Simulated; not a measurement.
Reaction (formal exchange of groups at the Si–C bond): `C=CO[SiH2]C` + `NCOC[SiH3]` → `C=CO[SiH2][SiH3]` + `CCOCN`

Program: an electronic-structure code. Geometries: PBE0-D4/def2-TZVP. ΔE: electronic, gas phase. CCSD(T)/CBS adds triple-zeta CCSD(T) − MP2 to the extrapolated MP2 energy (def2 sets, frozen cores). Functionals use def2-TZVPP. Each species was taken in one conformer, which may not be the lowest.

```csv
species,r2SCAN energy (Eh)
`C=CO[SiH2]C`,-483.81771
`NCOC[SiH3]`,-501.01596
`C=CO[SiH2][SiH3]`,-735.16914
`CCOCN`,-249.65783
```

Q: Work out ΔE.

A: ΔE = (-735.16914) + (-249.65783) − (-483.81771) − (-501.01596) = 0.00670 Eh = +0.18 eV. CCSD(T)/CBS gives +0.22 eV.

Largest T1 diagnostic among the species: 0.013.

In def2-TZVPP, CCSD(T) changes the Hartree–Fock value by +0.04 eV (the triples alone add +0.01 eV) and MP2 changes it by +0.12 eV. The D4 term adds +0.05 eV with B3LYP and +0.02 eV with PBE0; it sums over pairs of atoms, weighted by their polarisabilities, and B3LYP, whose exchange is more repulsive, gets the larger term.

B3LYP here is the variant with VWN-RPA as its local correlation; programs differ in this.

Wall times of runs on species here: CCSD(T)/def2-TZVPP single point (4 runs), 25 s to 5.1 min each. They ran on 2 to 4 threads of various AMD EPYC and Arm Neoverse processors, plus one NVIDIA H100 GPU for one of the runs. Shared hosts and GPUs; development build.
